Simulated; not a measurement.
Input (CCSD(T)/aug-cc-pV(D+d)Z):
A basis named .json is the Basis Set Exchange file of that set.

Input:
```yaml
crystal:
  periodic: [false, false, false]
  atoms:
    - {symbol: B, position_ang: [0.95831041, -0.14168356, 0.02118926]}
    - {symbol: O, position_ang: [1.42895727, -0.36712114, -1.10614543]}
    - {symbol: Cl, position_ang: [-0.95430648, 0.21443452, 0.51430689]}
basis:
  gaussian:
    orbitals: aug-cc-pV_D+d_Z.json
total_charge: -1
magnetization: {spin_polarized: true, initial_magnetization: 1}
correlation: {method: ccsd_t, electrons: outside_noble_gas}
output: {forces: true}
```

End of the output:

```
mean field evaluation 96: about -15211.6785 eV, gradient 2.1e-2 eV
mean field -15214.94497079 eV, -559.1389146164 hartree, gradient 2.0e-6 eV, S^2 0.765170; 1 other end points of the search recorded, 0 dependent functions left out
determinant -15214.94497079 eV, -559.1389146164 hartree, with singles and doubles -15226.98951646 eV, -559.5815435055 hartree
determinant -15211.68726766 eV, -559.0191962345 hartree, with singles and doubles -15223.97033683 eV, -559.4705907008 hartree
7 core orbitals not correlated
reference -15214.94497079 eV, -559.1389146164 hartree; 9, 8 occupied and 62, 63 virtual orbitals, 749 factors
densities: 0.53 GiB planned
second order -11.65496319 eV of doubles, -0.00000000 eV of singles
coupled cluster: 0.40 GiB planned
cycle   1  -12.03773836 eV  change   -2.3e-1 eV  update   2.8e-2
cycle   2  -12.06103812 eV  change   -2.3e-2 eV  update   9.6e-3
cycle   3  -12.06426524 eV  change   -3.2e-3 eV  update   6.9e-3
cycle   4  -12.06712009 eV  change   -2.9e-3 eV  update   3.1e-3
cycle   5  -12.06793860 eV  change   -8.2e-4 eV  update   1.6e-3
cycle   6  -12.06834707 eV  change   -4.1e-4 eV  update   5.7e-4
cycle   7  -12.06855811 eV  change   -2.1e-4 eV  update   2.3e-4
cycle   8  -12.06857819 eV  change   -2.0e-5 eV  update   9.5e-5
cycle   9  -12.06857536 eV  change    2.8e-6 eV  update   4.3e-5
cycle  10  -12.06858109 eV  change   -5.7e-6 eV  update   2.2e-5
cycle  11  -12.06858316 eV  change   -2.1e-6 eV  update   1.1e-5
cycle  12  -12.06858513 eV  change   -2.0e-6 eV  update   5.3e-6
cycle  13  -12.06858601 eV  change   -8.8e-7 eV  update   2.2e-6
cycle  14  -12.06858628 eV  change   -2.7e-7 eV  update   9.0e-7
perturbative correction -0.46199568 eV, -0.0169780280 hartree
the calculation of the forces begins
Total energy: -15227.47555275 eV, -559.5994050099 hartree
Atom 0 at     0.958310    -0.141684     0.021189 Å, force    -0.626440     0.266220     1.253461 eV/Å
Atom 1 at     1.428957    -0.367121    -1.106145 Å, force     0.598600    -0.266110    -1.283317 eV/Å
Atom 2 at    -0.954306     0.214435     0.514307 Å, force     0.027840    -0.000110     0.029857 eV/Å
Dipole moment:    -0.441685     0.089592     0.167555 e Å
```
